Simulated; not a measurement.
Start from `BC(C)(C)C` and change one atom or group to get `CC(C)(C)C[SiH3]`.

PBE0-D4/def2-TZVP geometries, multiplicity 1.

```tsv
property	`BC(C)(C)C`
HOMO–LUMO gap (PBE/def2-TZVPP) / eV	4.64
size of the dipole moment (PBE/def2-TZVPP) / D	0.76
size of the dipole moment (ωB97M-V/def2-TZVPP) / D	0.65
HOMO–LUMO gap (B3LYP/def2-TZVPP) / eV	6.55
LUMO energy (ωB97M-V/def2-TZVPP) / eV	0.72
LUMO energy (PBE/def2-TZVPP) / eV	-2.17
```

Give the same properties after the change, and the shifts. (Estimate.)

The program gave:
```
                                          property  `CC(C)(C)C[SiH3]`  shift
               HOMO–LUMO gap (PBE/def2-TZVPP) / eV               6.98   2.34
    size of the dipole moment (PBE/def2-TZVPP) / D               0.99   0.23
size of the dipole moment (ωB97M-V/def2-TZVPP) / D               0.94   0.29
             HOMO–LUMO gap (B3LYP/def2-TZVPP) / eV               8.57   2.02
             LUMO energy (ωB97M-V/def2-TZVPP) / eV               2.14   1.42
                 LUMO energy (PBE/def2-TZVPP) / eV              -0.14   2.03
```

With PBE0 the HOMO falls by 0.26 eV and the LUMO rises by 1.80 eV, so the gap widens by about 2.06 eV. PBE moves the HOMO by -0.31 eV and ωB97M-V by -0.20 eV. Dipoles are sizes alone; their direction can turn.

B3LYP here is the variant with VWN-RPA as its local correlation; programs differ in this.

Positive LUMOs are unbound, so they and the gaps depend on the basis.

Wall times of runs on species here (16 to 20 atoms): PBE0-D4/def2-TZVPP single point (2 runs), 3.8 to 4.3 s each on 2 to 4 threads, plus one NVIDIA H100 GPU for one of the runs; PBE0-D4/def2-TZVP vibrational analysis, 4.4 min on 4 threads. They ran on AMD EPYC 7R13 or Arm Neoverse V1. The hosts and some GPUs were shared with other jobs. The program was a development build.
